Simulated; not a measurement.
PBE exchange is replaced step by step with exact exchange (0 % is PBE, 25 % PBE0; no dispersion term), basis def2-TZVP. System: Au(CO)(SH) (CHAuOS). Charge 0, multiplicity 1. Geometry: PBE-D4/def2-TZVP.

Geometry of the singlet:

Cartesian coordinates in Å:
```
Au -0.048 -0.151 -0.204
C 1.798 0.284 -0.444
O 2.903 0.556 -0.570
S -2.239 -0.697 0.036
H -2.414 0.009 1.182
```

In the def2 sets Au takes a core potential; there is no spin–orbit coupling.

```json
{"exact exchange (%)": "0", "HOMO (eV)": "-5.83", "LUMO (eV)": "-3.24", "gap (eV)": "2.60"}
{"exact exchange (%)": "10", "HOMO (eV)": "-6.21", "LUMO (eV)": "-2.89", "gap (eV)": "3.32"}
{"exact exchange (%)": "15", "HOMO (eV)": "-6.41", "LUMO (eV)": "-2.72", "gap (eV)": "3.69"}
{"exact exchange (%)": "25", "HOMO (eV)": "-6.81", "LUMO (eV)": "-2.37", "gap (eV)": "4.44"}
{"exact exchange (%)": "35", "HOMO (eV)": "-7.22", "LUMO (eV)": "-2.02", "gap (eV)": "5.20"}
{"exact exchange (%)": "50", "HOMO (eV)": "-7.85", "LUMO (eV)": "-1.49", "gap (eV)": "6.36"}
```

(1) Estimate the row for 5 %.

Answers

(1) 
```tsv
exact exchange (%)	HOMO (eV)	LUMO (eV)	gap (eV)
5	-6.02	-3.07	2.96
```

Time and hardware: 7 timed runs behind this (inputs of 5 atoms) took 1.1 to 1.4 s of wall time each (median 1.2 s), on 4 threads of Arm Neoverse V2. Among them: PBE-D4/def2-TZVP single point, 1.1 s. Launch command: `dft run in.yaml --threads 4 --pin off --events-out ev --progress --plain --max-ram 3916MiB`. The hosts were shared, and the program was a development build.
